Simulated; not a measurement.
Po11+, 73 electrons, occupied as [Xe] 4f14 5d5 (the NIST ground configuration). Calculated with a radial shooting solver on a logarithmic mesh with Libxc functionals: Dirac Kohn-Sham, PBE, spin-unpolarised, spherical densities, finite nucleus; open shells fill j = l - 1/2 first; Fermi nuclear charge, rms radius 5.5628 fm.

Radial electron density D(r) = 4 pi r^2 rho(r):

| r (bohr) | D(r) (e/bohr) |
|---|---|
| 0.001417 | 23.22 |
| 0.001637 | 28.11 |
| 0.00189 | 33.84 |
| 0.002183 | 40.45 |
| 0.002521 | 47.99 |
| 0.002888 | 55.94 |
| 0.003336 | 65.15 |
| 0.003852 | 75.01 |
| 0.004449 | 85.22 |
| 0.005138 | 95.38 |
| 0.005934 | 104.9 |
| 0.006853 | 113.3 |
| 0.007914 | 119.7 |
| 0.00914 | 123.6 |
| 0.01056 | 124.7 |
| 0.01219 | 123.0 |
| 0.01408 | 119.1 |
| 0.01626 | 114.4 |
| 0.01878 | 110.8 |
| 0.02169 | 110.4 |
| 0.02504 | 114.6 |
| 0.02892 | 124.0 |
| 0.0334 | 136.8 |
| 0.03858 | 149.6 |
| 0.04455 | 157.7 |
| 0.05145 | 157.6 |
| 0.05895 | 149.7 |
| 0.06808 | 137.2 |
| 0.07862 | 127.4 |
| 0.0908 | 127.0 |
| 0.1049 | 136.2 |
| 0.1211 | 147.6 |
| 0.1399 | 149.6 |
| 0.1615 | 135.9 |
| 0.1865 | 112.0 |
| 0.2154 | 92.01 |
| 0.2488 | 87.07 |
| 0.2873 | 94.96 |
| 0.3318 | 102.2 |
| 0.3832 | 96.65 |
| 0.4426 | 78.03 |
| 0.5111 | 55.76 |
| 0.5903 | 39.15 |
| 0.6817 | 30.45 |
| 0.7873 | 25.93 |
| 0.9093 | 21.27 |
| 1.05 | 15.22 |
| 1.203 | 9.383 |
| 1.389 | 4.608 |
| 1.605 | 1.817 |
| 1.853 | 0.5629 |
| 2.14 | 0.1318 |
| 2.472 | 0.02218 |
| 2.854 | 0.002542 |
| 3.297 | 0.0001866 |

D(r) has 4 maxima, at r = 0.0104, 0.0479, 0.133, 0.340 bohr, and minima at 0.0205, 0.0852, 0.241 bohr, inside which lie 2.04, 11.02, 30.09 electrons.

Timing: the calculation behind this took 0.18 s of wall time on one thread (processor not recorded).
